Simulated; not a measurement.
The gradient vanishes at this geometry of [SnHCl2]+.

```xyz
4

Sn     0.1783     0.0000     0.0310
H      1.8551     0.0000     0.3229
Cl    -1.0168     1.9004    -0.1769
Cl    -1.0168    -1.9004    -0.1769
```
Charge +1, spin multiplicity 1.

**Question.** Minimum or saddle, according to PBE/def2-TZVP with def2 ECPs, restricted as run?

**Answer.** Minimum. Vibrational wavenumbers (cm⁻¹): 108, 356, 403, 428, 483, 1905.
